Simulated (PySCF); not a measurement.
HCl2Si, charge +1, singlet, at a GFN2-xTB geometry (a state made from the parent by changing its charge); PBE0-D4/6-31G** (PySCF).

The PySCF input:
```python
from pyscf import gto, scf, dft

mol = gto.Mole()
mol.atom = '''
    Cl   -1.709449   -0.323751    0.003401
    Si   -0.006771    0.592767    0.008574
    Cl    1.716406   -0.284431   -0.009539
    H    -0.023478    2.040367   -0.015683
'''
mol.basis = '6-31g**'
mol.charge = 1
mol.spin = 0
mol.verbose = 4
mol.build()

mf = dft.RKS(mol)
mf.xc = 'pbe0'
mf.disp = 'd4'
mf.kernel()
```

Output, abridged:

```
PySCF version 2.14.0

[INPUT] verbose = 4
[INPUT] num. atoms = 4
[INPUT] num. electrons = 48
[INPUT] charge = 1
[INPUT] spin (= nelec alpha-beta = 2S) = 0
[INPUT] symmetry False subgroup None
[INPUT] Mole.unit = angstrom
[INPUT] Symbol           X                Y                Z      unit          X                Y                Z       unit  Magmom
[INPUT]  1 Cl    -1.709449000000  -0.323751000000   0.003401000000 AA   -3.230390433912  -0.611800722554   0.006426958550 Bohr   0.0
[INPUT]  2 Si    -0.006771000000   0.592767000000   0.008574000000 AA   -0.012795335589   1.120167285680   0.016202511792 Bohr   0.0
[INPUT]  3 Cl     1.716406000000  -0.284431000000  -0.009539000000 AA    3.243537258560  -0.537496691336  -0.018026097502 Bohr   0.0
[INPUT]  4 H     -0.023478000000   2.040367000000  -0.015683000000 AA   -0.044366989953   3.855734823600  -0.029636574812 Bohr   0.0

nuclear repulsion = 186.213402185171
number of shells = 27
number of NR pGTOs = 160
number of NR cGTOs = 59
basis = 6-31g**
ecp = {}

******** <class 'pyscf.dft.rks.RKS'> ********
method = RKS
initial guess = minao
damping factor = 0
level_shift factor = 0
DIIS = <class 'pyscf.scf.diis.CDIIS'>
diis_start_cycle = 1
diis_space = 8
diis_damp = 0
SCF conv_tol = 1e-09
SCF conv_tol_grad = None
SCF max_cycles = 50
direct_scf = True
direct_scf_tol = 1e-13
XC library pyscf.dft.libxc version 7.1.2
    S. Lehtola, C. Steigemann, M. J. T. Oliveira, and M. A. L. Marques,  SoftwareX 7, 1–5 (2018)
XC functionals = pbe0
    C. Adamo and V. Barone,  J. Chem. Phys. 110, 6158 (1999)
    M. Ernzerhof and G. E. Scuseria,  J. Chem. Phys. 110, 5029 (1999)
radial grids:
    Treutler-Ahlrichs [JCP 102, 346 (1995); DOI:10.1063/1.469408] (M4) radial grids

becke partition: Becke, JCP 88, 2547 (1988); DOI:10.1063/1.454033
pruning grids: <function nwchem_prune>
grids dens level: 3
symmetrized grids: False
atomic radii adjust function: <function treutler_atomic_radii_adjust>
small_rho_cutoff = 0
Set gradient conv threshold to 3.16228e-05
Initial guess from minao.
tot grids = 66752
Calc dispersion correction with DFTD4.
Parameters: xc=pbe0, atm=True
init E= -1210.46932242678
  HOMO = -0.380379869122816  LUMO = -0.108688844849576  gap/eV = 7.39309
cycle= 1 E= -1209.7021361756  delta_E= 0.767  |g|= 0.395  |ddm|=  2.1
  HOMO = -0.587341283759314  LUMO = -0.390468541979395  gap/eV = 5.35718
cycle= 2 E= -1209.65710442411  delta_E= 0.045  |g|= 0.569  |ddm|= 1.32
  HOMO = -0.603171156317756  LUMO = -0.342098364941182  gap/eV = 7.10415
cycle= 3 E= -1209.76126646929  delta_E= -0.104  |g|= 0.031  |ddm|= 0.751
  HOMO = -0.591630927227526  LUMO = -0.332565802052137  gap/eV = 7.04952
cycle= 4 E= -1209.76155123529  delta_E= -0.000285  |g|= 0.00887  |ddm|= 0.0615
  HOMO = -0.593410134174402  LUMO = -0.332938965905602  gap/eV = 7.08778
cycle= 5 E= -1209.76157457368  delta_E= -2.33e-05  |g|= 0.00117  |ddm|= 0.0123
  HOMO = -0.593304062326335  LUMO = -0.332945607387015  gap/eV = 7.08471
cycle= 6 E= -1209.76157498237  delta_E= -4.09e-07  |g|= 0.000151  |ddm|= 0.00159
  HOMO = -0.59331240239641  LUMO = -0.332952456756424  gap/eV = 7.08475
cycle= 7 E= -1209.76157498905  delta_E= -6.67e-09  |g|= 3.58e-05  |ddm|= 0.000212
  HOMO = -0.593315053360626  LUMO = -0.332954139551149  gap/eV = 7.08478
cycle= 8 E= -1209.76157498941  delta_E= -3.68e-10  |g|= 4.13e-06  |ddm|= 4.25e-05
  HOMO = -0.593315043325632  LUMO = -0.332954237022043  gap/eV = 7.08478
Extra cycle  E= -1209.76157498942  delta_E= -6.37e-12  |g|= 2.24e-06  |ddm|= 1e-05
converged SCF energy = -1209.76157498942
```
